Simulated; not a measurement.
Reaction (substitution at a C–Si bond): `CC(F)[SiH2]F` + `[SiH3]S` → `CC(F)S[SiH3]` + `F[SiH3]`

Program: an electronic-structure code. Geometries: PBE0-D4/def2-TZVP. ΔE: electronic, gas phase. CCSD(T)/CBS adds triple-zeta CCSD(T) − MP2 to the extrapolated MP2 energy (def2 sets, frozen cores). This one scheme is used for every species. DFT in def2-TZVPP. B3LYP here is the variant with VWN-RPA as its local correlation; programs differ in this. Each species was taken in one conformer, which may not be the lowest.

| level | ΔE (kcal/mol) | difference from CCSD(T)/CBS |
| --- | --- | --- |
| PBE-D4 | 5.3 | -0.1 |
| PBE0-D4 | 5.6 | 0.2 |
| ωB97X-V | 5.7 | 0.3 |
| ωB97M-V | 6.1 | 0.7 |
| B2PLYP | 6.0 | 0.6 |
| r2SCAN | 5.8 | 0.4 |
| PBE0 | 6.3 | 0.9 |
| B3LYP | 6.8 | 1.4 |
| HF/def2-TZVPP | 6.9 | 1.5 |
| MP2/def2-TZVPP | 4.7 | -0.7 |
| SCS-MP2/def2-TZVPP | 5.0 | -0.4 |
| CCSD(T)/def2-TZVPP | 5.6 | 0.2 |
| MP2/def2-QZVPP | 4.6 | -0.8 |
| SCS-MP2/def2-QZVPP | 5.0 | -0.4 |
| MP2/CBS(def2) | 4.6 | -0.8 |
| CCSD/CBS(def2) | 6.2 | 0.8 |
| CCSD(T)/CBS | 5.4 | 0 |

Largest T1 diagnostic among the species: 0.011.

In def2-TZVPP, CCSD(T) changes the Hartree–Fock value by −1.4 kcal/mol (the triples alone add −0.7 kcal/mol) and MP2 changes it by −2.2 kcal/mol. The D4 term adds −1.2 kcal/mol with B3LYP and −0.6 kcal/mol with PBE0; it sums over pairs of atoms, weighted by their polarisabilities, and B3LYP, whose exchange is more repulsive, gets the larger term.

CCSD(T)/CBS has its own doubt, a few kJ/mol and more with outer-core shells, so smaller differences from it don't rank the levels.

Wall-clock times of runs on species here (5 to 12 atoms): PBE-D4/def2-TZVPP single point (4 runs), 0.65 to 3.5 s each; wB97X-V/def2-TZVPP single point (4 runs), 2 to 11 s each; PBE0-D4/def2-TZVP relaxation (4 runs), 2.8 to 74 s each; CCSD(T)/def2-TZVPP single point (4 runs), 1.4 s to 4.6 min each. They ran on 2 to 4 threads of Arm Neoverse V1 or Arm Neoverse V2 (where recorded). Some hosts were shared, and the program was a development build.
